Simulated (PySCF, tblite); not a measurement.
Parent: `[CH2:1]=[CH:2][SiH2:3][Si@H:4]([CH3:5])[PH2:6]` with C1–C2–Si3–Si4 97°, C2–Si3–Si4–C5 60°, Si3–Si4–P6–H 44° and -48°, C3H11PSi2.

The geometries are computed with GFN2-xTB (gas phase). One conformer each, not checked by frequencies here.

| coordinate of the parent | value |
| --- | --- |
| C1=C2 | 1.324 Å |
| C2–Si3 | 1.886 Å |
| Si3–Si4 | 2.342 Å |
| Si4–C5 | 1.909 Å |
| Si4–P6 | 2.256 Å |
| C1–C2–Si3 | 124.7° |
| C2–Si3–Si4 | 107.8° |
| Si3–Si4–C5 | 111.4° |
| Si3–Si4–P6 | 114.4° |
| C5–Si4–P6 | 105.4° |

Task: How does the shared frame change in `[CH:1]#[C:2][Si@@:3]([CH3:4])([PH2:5])[SiH2:6][CH:7]=[CH2:8]` with C2–Si3–P5–H 163° and 71°, C2–Si3–Si6–C7 169°, Si3–Si6–C7–C8 -104°, C5H11PSi2? Atoms pair as C1 = C8, C2 = C7, Si3 = Si6, Si4 = Si3, C5 = C4, P6 = P5 (parent first).

Result: 
| parent | relative | value in the relative | change |
| --- | --- | --- | --- |
| C1=C2 | C8=C7 | 1.324 Å | 0.000 |
| C2–Si3 | C7–Si6 | 1.885 Å | -0.001 |
| Si3–Si4 | Si6–Si3 | 2.349 Å | +0.007 |
| Si4–C5 | Si3–C4 | 1.913 Å | +0.004 |
| Si4–P6 | Si3–P5 | 2.270 Å | +0.014 |
| C1–C2–Si3 | C8–C7–Si6 | 125.0° | +0.3 |
| C2–Si3–Si4 | C7–Si6–Si3 | 108.8° | +1.0 |
| Si3–Si4–C5 | Si6–Si3–C4 | 112.7° | +1.3 |
| Si3–Si4–P6 | Si6–Si3–P5 | 116.9° | +2.5 |
| C5–Si4–P6 | C4–Si3–P5 | 105.5° | +0.1 |

Of the parent's bonds, Si4–P6 changes most (+0.014 Å). Bonds of the relative outside the shared frame: C1≡C2 1.203, C2–Si3 1.860 Å. Point group C1 → C1.

Task: How does the shared frame change in `[CH2:1]=[CH:2][SiH2:3][Si@:4]([CH3:5])([NH2:6])[PH2:7]` with C1–C2–Si3–Si4 -117°, C2–Si3–Si4–C5 58°, Si3–Si4–N6–H 165° and -60°, Si3–Si4–P7–H -54° and 39°, C3H12NPSi2? Atoms pair as C1 = C1, C2 = C2, Si3 = Si3, Si4 = Si4, C5 = C5, P6 = P7 (parent first).

Result: 
```csv
parent,relative,value in the relative,change
C1=C2,C1=C2,1.324 Å,0.000
C2–Si3,C2–Si3,1.881 Å,-0.005
Si3–Si4,Si3–Si4,2.338 Å,-0.004
Si4–C5,Si4–C5,1.908 Å,-0.001
Si4–P6,Si4–P7,2.281 Å,+0.025
C1–C2–Si3,C1–C2–Si3,125.4°,+0.7
C2–Si3–Si4,C2–Si3–Si4,109.6°,+1.8
Si3–Si4–C5,Si3–Si4–C5,114.2°,+2.8
Si3–Si4–P6,Si3–Si4–P7,115.7°,+1.3
C5–Si4–P6,C5–Si4–P7,104.9°,-0.5
```

Of the parent's bonds, Si4–P6 changes most (+0.025 Å). Bonds of the relative outside the shared frame: Si4–N6 1.738 Å. Point group C1 → C1.

Task: How does the shared frame change in `[CH2:1]=[CH:2][SiH2:3][Si@@:4]([CH3:5])([PH2:6])[O:7][CH:8]=[O:9]` with C1–C2–Si3–Si4 89°, C2–Si3–Si4–C5 168°, Si3–Si4–P6–H -65° and 28°, Si3–Si4–O7–C8 17°, Si4–O7–C8–O9 -4°, C4H11O2PSi2? Atoms pair as C1 = C1, C2 = C2, Si3 = Si3, Si4 = Si4, C5 = C5, P6 = P6 (parent first).

Result: 
```
    parent    relative  value in the relative  change
     C1=C2       C1=C2                1.324 Å   0.000
    C2–Si3      C2–Si3                1.886 Å   0.000
   Si3–Si4     Si3–Si4                2.349 Å  +0.007
    Si4–C5      Si4–C5                1.914 Å  +0.005
    Si4–P6      Si4–P6                2.254 Å  -0.002
 C1–C2–Si3   C1–C2–Si3                 124.7°     0.0
C2–Si3–Si4  C2–Si3–Si4                 110.4°    +2.6
Si3–Si4–C5  Si3–Si4–C5                 115.6°    +4.2
Si3–Si4–P6  Si3–Si4–P6                 124.3°    +9.9
 C5–Si4–P6   C5–Si4–P6                 106.0°    +0.6
```

Of the parent's bonds, Si3–Si4 changes most (+0.007 Å). Bonds of the relative outside the shared frame: Si4–O7 1.716, O7–C8 1.293, C8=O9 1.201 Å. Point group C1 → C1.

Task: How does the shared frame change in `[CH2:1]=[CH:2][SiH2:3][Si@@:4]([CH3:5])([PH2:6])[CH:7]=[O:8]` with C1–C2–Si3–Si4 -103°, C2–Si3–Si4–C5 -86°, Si3–Si4–P6–H 41° and -52°, Si3–Si4–C7–O8 2°, C4H11OPSi2? Atoms pair as C1 = C1, C2 = C2, Si3 = Si3, Si4 = Si4, C5 = C5, P6 = P6 (parent first).

Result: 
```
    parent    relative  value in the relative  change
     C1=C2       C1=C2                1.324 Å   0.000
    C2–Si3      C2–Si3                1.887 Å  +0.001
   Si3–Si4     Si3–Si4                2.351 Å  +0.009
    Si4–C5      Si4–C5                1.918 Å  +0.009
    Si4–P6      Si4–P6                2.268 Å  +0.012
 C1–C2–Si3   C1–C2–Si3                 124.9°    +0.2
C2–Si3–Si4  C2–Si3–Si4                 108.0°    +0.2
Si3–Si4–C5  Si3–Si4–C5                 116.3°    +4.9
Si3–Si4–P6  Si3–Si4–P6                 120.5°    +6.1
 C5–Si4–P6   C5–Si4–P6                 103.8°    -1.6
```

Of the parent's bonds, Si4–P6 changes most (+0.012 Å). Bonds of the relative outside the shared frame: Si4–C7 1.928, C7=O8 1.205 Å. Point group C1 → C1.
